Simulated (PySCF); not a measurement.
C$_{4}$H$_{8}$AlCl, singlet, geometry from GFN2-xTB (such geometries of metal compounds can be far from the true shape), atoms displaced at random by about 0.03 Å a coordinate.

PySCF was given this input:
```python
from pyscf import gto, scf, dft

mol = gto.M(
    atom='''
Al   -0.05706237    0.09716795    0.31663875
Cl   -0.68657945    0.68917101    2.16236882
C     1.85316373    0.45108733   -0.27765145
C     2.23705843   -0.04090819   -1.64175931
H     2.45755028    0.03246334    0.48236479
H     2.01454457    1.53156824   -0.17072701
H     1.62689290    0.40695021   -2.45847542
H     2.10939850   -1.05522620   -1.71747828
H     3.26405847    0.20388187   -1.81589138
C    -1.53003243   -0.82553682   -0.80846252
C    -1.41511499   -1.32742356   -2.05154816
H    -2.46530846   -0.92127164   -0.34465523
H    -2.17930178   -1.80940536   -2.56019414
H    -0.41377125   -1.20011806   -2.54806150
''',
    basis='sto-3g',
    verbose=4,
)

mf = dft.RKS(mol)
mf.xc = 'r2scan'
mf.kernel()
g = mf.nuc_grad_method()
grad = g.kernel()
```

Problem. Predict the nuclear repulsion energy from PySCF with R2SCAN/STO-3G, gradient.

Solution. 311.2401 Eh

Problem. Give the number of basis functions at the level R2SCAN/STO-3G, gradient.

Solution. 46

Problem. What dipole moment does R2SCAN/STO-3G, gradient give?

Solution. 2.14 D

Problem. Estimate the Mulliken (on the basis functions themselves) charges in atom order that R2SCAN/STO-3G, gradient returns for this input.

Solution. Al1 0.95, Cl2 -0.44, C3 -0.34, C4 -0.26, H5 0.07, H6 0.06, H7 0.07, H8 0.09, H9 0.09, C10 -0.29, C11 -0.19, H12 0.06, H13 0.09, H14 0.06

Problem. Roughly what does it cost on one core?

Solution. about 15 core-seconds (a rough figure).
